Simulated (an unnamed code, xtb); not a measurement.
Molecule: SiF$_{2}$, charge 0, multiplicity 3. This is an excited triplet: at this geometry the singlet lies 3.07 eV lower at RI-MP2/CBS(aug-cc-pV(T+d)Z,aug-cc-pV(Q+d)Z)+[CCSD(T)-MP2]/aug-cc-pV(T+d)Z. SMILES: F[Si]F

Atoms: Si1, F2, F3. Bonds: Si1-F2, Si1-F3.

Optimised bond lengths (Å) and angles (degrees) at several levels: GFN1-xTB with xtb; GFN2-xTB with xtb; r2SCAN/def2-TZVP with the unnamed code; B3LYP-D3(BJ)/def2-TZVP with the unnamed code; wB97X-V/def2-TZVP with the unnamed code.

```json
[
 {"coordinate": "Si1-F2", "GFN1-xTB": "1.621", "GFN2-xTB": "1.630", "r2SCAN/def2-TZVP": "1.600", "B3LYP-D3(BJ)/def2-TZVP": "1.606", "wB97X-V/def2-TZVP": "1.603"},
 {"coordinate": "F2-Si1-F3", "GFN1-xTB": "110.2", "GFN2-xTB": "105.6", "r2SCAN/def2-TZVP": "113.6", "B3LYP-D3(BJ)/def2-TZVP": "113.9", "wB97X-V/def2-TZVP": "113.4"}
]
```
